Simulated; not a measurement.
Several settings on one geometry of C12H8ClI (relaxed from a model of dibenziodolium chloride, whose bonding it doesn't keep) (that of the charge 0 singlet, r2SCAN-D4/def2-SVP). The program on 4 threads of Arm Neoverse V1 on a shared host; times are rough.

Cartesian coordinates in Å:
```
Cl -2.727 -0.162 -0.536
C -0.645 3.067 -1.682
C 0.650 2.767 -1.252
C 0.901 1.561 -0.594
C -0.128 0.639 -0.348
C -1.420 0.959 -0.800
C -1.685 2.162 -1.459
I -0.876 0.717 2.900
C -0.079 -0.847 1.714
C 0.211 -2.067 2.333
C 0.754 -3.110 1.580
C 1.009 -2.933 0.218
C 0.716 -1.711 -0.388
C 0.163 -0.645 0.344
H -0.853 4.009 -2.197
H 1.467 3.472 -1.426
H 1.911 1.321 -0.247
H -2.703 2.375 -1.793
H 0.016 -2.199 3.400
H 0.978 -4.064 2.066
H 1.435 -3.747 -0.375
H 0.905 -1.564 -1.456
```

Totals from different functionals, basis sets or treatments of relativity can't be compared as stabilities.

In the def2 sets I takes a core potential; there is no spin–orbit coupling. Correlated methods freeze 21 core orbitals; core or outer-core shells of I are correlated, in sets that lack core-valence functions.

(1) Give the basis size and estimate the energy, ⟨S²⟩, dipole and time of these runs.

```json
{"run": "1", "method": "RKS ωB97X-V/def2-mTZVPP", "charge": "0", "state": "singlet", "further keys": "scf: {lower_state_search: light}; forces asked"}
{"run": "2", "method": "RKS r2SCANh/def2-mTZVPP", "charge": "0", "state": "singlet", "further keys": "scf: {lower_state_search: light}; forces asked"}
{"run": "3", "method": "RKS PBE-QIDH/def2-mTZVP", "charge": "0", "state": "singlet", "further keys": "final_grid: {core_spheres: 20, valence_spheres: 16, degree: 47}; accuracy: high; scf: {lower_state_search: off}"}
```

## Answers

(1) 
| run | functions | energy (Eh) | ⟨S²⟩ | dipole (D) | wall time |
| --- | --- | --- | --- | --- | --- |
| 1 | 331 | -1219.8510 | – | 2.03 | 47 s |
| 2 | 331 | -1219.8485 | – | 2.02 | 29 s |
| 3 | 310 | -1218.7936 | – | – | 51 s |
